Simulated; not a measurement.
Vertical ionisation energy (eV) of eight silicon and germanium compounds: PBE beside CAM-B3LYP, computed with an electronic-structure code for isolated molecules in the bases named; differences from unrounded values. The eight are the first of their class met in an unordered collection, after screening for sound electronic states; none was chosen by its value. Functionals give these values as differences of separate SCF runs (ΔSCF), EOM-CCSD as a root; each molecule has one DFT geometry for both levels.

```
molecule                                                           basis  CAM-B3LYP    PBE  difference
------------------------------------------------------------  ----------  ---------  -----  ----------
CH8OSi2, SMILES C[SiH2]O[SiH3]                                 def2-SVPD      10.73   9.93       -0.80
C₃H₁₂OSi₂, SMILES C[SiH2][C@H]([SiH3])CO                       def2-SVPD      10.30   9.52       -0.78
C5H10Si, SMILES C=CC1C[SiH2]C1                                 def2-SVPD       9.38   9.04       -0.34
CH₉NSi₄, SMILES [SiH3][SiH2][Si@H]1C=N[SiH2]1                  def2-SVPD       8.54   8.25       -0.29
C2H4FNOSi, SMILES O=C=N[SiH2]CF                               def2-TZVPD      10.78   9.99       -0.79
C3H6OSi, SMILES C1=C[SiH2]CO1                                  def2-SVPD       8.87   8.64       -0.23
chloro(silylmethyl)silane (CH7ClSi2), SMILES [SiH3]C[SiH2]Cl   def2-SVPD      10.91  10.18       -0.73
C3H10OSi2, SMILES C[Si](C)([SiH3])C=O                          def2-SVPD       8.98   8.48       -0.50
```

PBE lies below CAM-B3LYP in 8 and above it in 0 of the eight; the mean signed difference is -0.56 and the largest -0.80 eV.
